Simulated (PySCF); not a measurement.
Someone meant to run PBE/STO-3G in PySCF on AlI₃ (SMILES [I][Al]([I])[I]), singlet, geometry from GFN2-xTB (such geometries of metal compounds can be far from the true shape) (all electrons, no relativity).

PySCF was given this input:
```python
from pyscf import gto, scf, dft

mol = gto.Mole()
mol.atom = '''
    Al   -0.00000000   -0.00000000   -0.00000000
    I    -2.05711704   -1.44131268   -0.05276184
    I     0.00659413    2.22306763   -1.17039456
    I     2.05052292   -0.78175495    1.22315640
'''
mol.basis = 'sto-3g'
mol.verbose = 4
mol.build()

mf = dft.RKS(mol)
mf.xc = 'pbe'
mf.max_cycle = 2
mf.kernel()
```

It wrote (shortened):

```
number of NR pGTOs = 270
number of NR cGTOs = 90
basis = sto-3g
ecp = {}

******** <class 'pyscf.dft.rks.RKS'> ********
method = RKS
initial guess = minao
damping factor = 0
level_shift factor = 0
DIIS = <class 'pyscf.scf.diis.CDIIS'>
diis_start_cycle = 1
diis_space = 8
diis_damp = 0
SCF conv_tol = 1e-09
SCF conv_tol_grad = None
SCF max_cycles = 2
direct_scf = True
direct_scf_tol = 1e-13
XC library pyscf.dft.libxc version 7.1.2
    S. Lehtola, C. Steigemann, M. J. T. Oliveira, and M. A. L. Marques,  SoftwareX 7, 1–5 (2018)
XC functionals = pbe
    J. P. Perdew, K. Burke, and M. Ernzerhof,  Phys. Rev. Lett. 77, 3865 (1996)
    J. P. Perdew, K. Burke, and M. Ernzerhof,  Phys. Rev. Lett. 78, 1396 (1997)
    J. P. Perdew, K. Burke, and M. Ernzerhof,  Phys. Rev. Lett. 77, 3865 (1996)
    J. P. Perdew, K. Burke, and M. Ernzerhof,  Phys. Rev. Lett. 78, 1396 (1997)
radial grids:
    Treutler-Ahlrichs [JCP 102, 346 (1995); DOI:10.1063/1.469408] (M4) radial grids

becke partition: Becke, JCP 88, 2547 (1988); DOI:10.1063/1.454033
pruning grids: <function nwchem_prune>
grids dens level: 3
symmetrized grids: False
atomic radii adjust function: <function treutler_atomic_radii_adjust>
small_rho_cutoff = 0
Set gradient conv threshold to 3.16228e-05
Initial guess from minao.
tot grids = 85056
init E= -20731.5881117619
  HOMO = -0.789523018967262  LUMO = -0.542663668693833  gap/eV = 6.71739
cycle= 1 E= -20795.9855048256  delta_E= -64.4  |g|= 0.595  |ddm|= 2.57
  HOMO = -0.143831908753528  LUMO = -0.0887707282364643  gap/eV = 1.49829
cycle= 2 E= -20795.2912667181  delta_E= 0.694  |g|= 1.38  |ddm|= 3.95
SCF not converged.
SCF energy = -20795.2912667181
```

Problem. Diagnose this run.

Solution. max_cycle is too small for the SCF. The run doesn't converge: `SCF not converged.`. Mend: leave the default of 50.
```diff
 mf.xc = 'pbe'
-mf.max_cycle = 2
 mf.kernel()
```
The mended run converges to -20796.17681 Eh.
